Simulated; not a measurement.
`C=NBC` → `CB1CN1`  (isomerisation)

Isolated molecules relaxed with PBE0-D4/def2-TZVP; ΔE leaves out vibrations. CCSD(T)/CBS is the MP2 limit (def2-TZVPP, def2-QZVPP) plus CCSD(T) − MP2 in def2-TZVPP, frozen cores. Functionals use def2-TZVPP. One conformer a species, not always the lowest.

```tsv
level	ΔE (kJ/mol)
CAM-B3LYP-D4	50.5
ωB97M-V	40.9
BLYP	71.7
MP2/def2-TZVPP	38.8
```

(1) What does CCSD(T)/CBS give? (An estimate is asked.)

(2) What do rigid-rotor, harmonic-oscillator terms from PBE0-D4/def2-TZVP frequencies (298.15 K, 1 bar) make of the CCSD(T)/CBS value? (Best estimate.)

Largest T1 diagnostic among the species: 0.014.

Results:

(1) Computed: +46.3 kJ/mol. The listed levels differ from it by 4.2, -5.4, 25.4, -7.5 kJ/mol.

(2) The calculation gave: ΔZPE = +5.3 kJ/mol, ΔH = +51.3 kJ/mol, ΔS = -2 J/(mol·K), ΔG = +51.9 kJ/mol.

In def2-TZVPP, CCSD(T) changes the Hartree–Fock value by −12.8 kJ/mol (the triples alone add +1.3 kJ/mol) and MP2 changes it by −24.1 kJ/mol. From BLYP to BHLYP (50 % exact exchange), in def2-TZVPP and without D4, ΔE moves by −18.0 kJ/mol.

CCSD(T)/CBS has its own doubt, a few kJ/mol and more with outer-core shells, so smaller differences from it don't rank the levels.

Wall times of runs on species here (10 atoms): PBE0-D4/def2-TZVPP single point (2 runs), 1.4 to 2.8 s each; PBE0-D4/def2-TZVP vibrational analysis (2 runs), 61 s to 2 min each. They ran on 2 threads of Arm Neoverse V1 or Intel Xeon 6975P-C. The hosts were shared, so the times are rough. The program was a development build.
